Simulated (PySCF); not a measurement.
Correlation energy of Fr⁵⁷⁺ (francium, charge +57)

Starting occupation: [Ar] 3d10 4s2. Calculation: PySCF 2.14, in an even-tempered Gaussian basis (18 s from 4.1 bohr⁻², ratio 2.6; 15 p from 5.3 bohr⁻², ratio 2.6; 10 d from 5.3 bohr⁻², ratio 2.6; 6 f from 5.5 bohr⁻², ratio 2.8); X2C-1e with screened-nucleus spin-orbit coupling, Gaussian nucleus. Frozen: [Ar]; 12 electrons correlated; the 90 highest virtual spinors left out.

MP2 pair energies summed by pair of shells (mhartree):

| pair | energy | share (%) |
| --- | --- | --- |
| 3d3/2-3d5/2 | -190.92 | 34.8 |
| 3d5/2-3d5/2 | -134.99 | 24.6 |
| 4s1/2-4s1/2 | -65.88 | 12.0 |
| 3d5/2-4s1/2 | -59.64 | 10.9 |
| 3d3/2-3d3/2 | -58.36 | 10.7 |
| 3d3/2-4s1/2 | -38.16 | 7.0 |

Total MP2 correlation energy: -547.96 mhartree.

The virtual space was cut to 68 spinors, which keep -527.99 of the -547.96 mhartree of MP2 correlation.

| level | correlation energy (mhartree) |
| --- | --- |
| CCSD | -530.79 |
| (T) | -0.54 |
| CCSD(T) | -531.33 |

Diagnostics: T1 = 9.2e-05, largest double amplitude 0.061.

Cost of the coupled-cluster step: 190 s of wall time on 1 thread of Neoverse-V1 (shared host), for 12 occupied and 68 virtual spinors.

Iterations:

```
Init t2, MP2 energy = -0.527993901140652
CCSD nocc = 12, nmo = 80
Init t2, MP2 energy = -0.527993901140652
Init E_corr(GCCSD) = -0.527993901140652
cycle = 1  E_corr(GCCSD) = -0.528109375419344  dE = -0.000115474279  norm(t1,t2) = 0.010855
cycle = 2  E_corr(GCCSD) = -0.530034581851888  dE = -0.00192520643  norm(t1,t2) = 0.00338359
cycle = 3  E_corr(GCCSD) = -0.53079382416974  dE = -0.000759242318  norm(t1,t2) = 0.0010712
cycle = 4  E_corr(GCCSD) = -0.530792159960882  dE = 1.66420886e-06  norm(t1,t2) = 1.12092e-05
cycle = 5  E_corr(GCCSD) = -0.530791829111794  dE = 3.30849087e-07  norm(t1,t2) = 2.65072e-07
cycle = 6  E_corr(GCCSD) = -0.530791840060422  dE = -1.09486273e-08  norm(t1,t2) = 8.96771e-09
cycle = 7  E_corr(GCCSD) = -0.530791849793375  dE = -9.73295355e-09  norm(t1,t2) = 4.30795e-09
GCCSD converged
E(GCCSD) = -21655.23447931995  E_corr = -0.5307918497933752
```

The coupled-cluster values are those of the cut space; adding the MP2 remainder, -19.97 mhartree, estimates the full space.

At this charge the one-electron X2C treatment keeps the bare 1/r₁₂, with no two-electron picture change or Breit term. The effect here is smaller than on the frozen 1s shell.
